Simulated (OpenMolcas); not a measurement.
V3+ (d2) in a complex was computed by CASSCF with the d shell active (OpenMolcas, ANO-RCC-VTZP on the metal). Its lowest spin-free states, and all those of the highest spin:

| 2S+1 | Degeneracy | E (cm-1) |
| --- | --- | --- |
| 3 | 2 | 0.0 |
| 3 | 1 | 1215 |
| 3 | 2 | 3971 |
| 3 | 2 | 11499 |
| 1 | 1 | 11711 |
| 1 | 2 | 12371 |
| 1 | 2 | 12806 |
| 3 | 1 | 14225 |
| 1 | 2 | 18721 |
| 1 | 2 | 21229 |
| 1 | 2 | 27397 |
| 3 | 2 | 28747 |

**Question.** Is the site octahedral, tetrahedral or cube-like, axial, or of lower symmetry?

**Answer.** The states with 2S+1 = 3 have orbital degeneracies 2, 1, 2, 2, 1, 2. There are pairs but no triples, so the site is axial: not cubic, but with a proper or improper axis of order three or more. The run had V3+ with 2 ligands (hydrogen cyanide (N-bound)) in linear coordination (D∞h) at 1.81 Å. Ligand basis ANO-RCC-VDZP.

Without dynamic correlation the repulsion within the d shell is too large (B by tens of per cent), so at a given field states of lower spin stand too high. The least metal-like active orbital is 77 % on the metal (Löwdin) and no ligand orbital is active, so the numbers are rough. Ligand-to-metal charge-transfer states are missing. With no ligand orbital active B as a rule stays too high, so bands that hang on it stand too high and its fall with covalency is understated. No π* orbital is active, which lowers the field, and the bond length is a model value, so 10Dq can be off either way by tens of per cent, and charge-transfer states below the high d-d states are missing. The distance lies 3 % over the 1.76 Å that this model takes as the normal distance (a Shannon-type radius plus a fixed donor radius); by an R⁻⁵ law this alone changes a d-shell field by about -13 %. No measured value stands beside these numbers; the geometry was imposed, not optimised, and the real ion may take another.

Run time: the OpenMolcas run behind this (7 atoms in its input) took 16 s of wall time on one thread of Arm Neoverse V1. The command was `OMP_NUM_THREADS=1 MOLCAS_MEM=2457 MOLCAS_PROJECT=a pymolcas a.inp > a.log`. The host was shared with other jobs.
